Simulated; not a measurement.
Species: neutral copernicium. Configuration: [Rn] 5f14 6d10 7s2 (a chosen configuration; the ground configuration is not known). Calculated with a radial shooting solver on a logarithmic mesh with Libxc functionals: scalar-relativistic Kohn-Sham, PBE, spin-unpolarised, spherical densities, finite nucleus; Fermi nuclear charge, rms radius 6.07 fm (estimated from 0.836 A^(1/3) + 0.57 fm).

Normalised radial functions P(r) = r R(r), r in bohr:

r               5f       7s       6d
0.0008349   0.0000   0.0476   0.0000
0.001141    0.0000   0.0544   0.0000
0.001546    0.0000   0.0606   0.0001
0.002112    0.0000   0.0657   0.0002
0.002885    0.0000   0.0678   0.0004
0.003941    0.0000   0.0650   0.0009
0.005385    0.0001   0.0544   0.0021
0.007356    0.0002   0.0334   0.0045
0.01005     0.0006   0.0008   0.0096
0.01362     0.0017  -0.0394   0.0195
0.01861     0.0051  -0.0786   0.0387
0.02542     0.0141  -0.0951   0.0720
0.03473     0.0373  -0.0644   0.1222
0.04744     0.0912   0.0200   0.1803
0.06481     0.2018   0.1127   0.2127
0.08855     0.3893   0.1163   0.1603
0.12        0.6175  -0.0183  -0.0093
0.1639      0.7612  -0.1700  -0.2265
0.224       0.5816  -0.0933  -0.2650
0.306      -0.0432   0.1743   0.0187
0.418      -0.8545   0.2040   0.3742
0.5711     -1.3138  -0.1512   0.3271
0.7802     -1.1641  -0.3662  -0.1847
1.057      -0.6993  -0.0608  -0.6944
1.445      -0.2833   0.4726  -0.8533
1.973      -0.0762   0.7366  -0.6766
2.696      -0.0127   0.6302  -0.3986
3.683      -0.0012   0.3605  -0.1794
5.032      0.0000   0.1402  -0.0602
6.874      0.0000   0.0338  -0.0136

5f: eigenvalue -72.549 eV, 1 radial node at r = 0.301 bohr, <r> = 0.709 bohr, 90 % of the charge inside 1.07 bohr. 7s: eigenvalue -9.266 eV, 6 radial nodes at r = 0.0101, 0.0446, 0.116, 0.251, 0.509, 1.10 bohr, <r> = 2.46 bohr, 90 % of the charge inside 3.63 bohr. 6d: eigenvalue -8.090 eV, 3 radial nodes at r = 0.118, 0.302, 0.709 bohr, <r> = 1.75 bohr, 90 % of the charge inside 2.69 bohr.

Cost: the calculation behind this took 0.25 s (wall time) on one thread (processor not recorded).
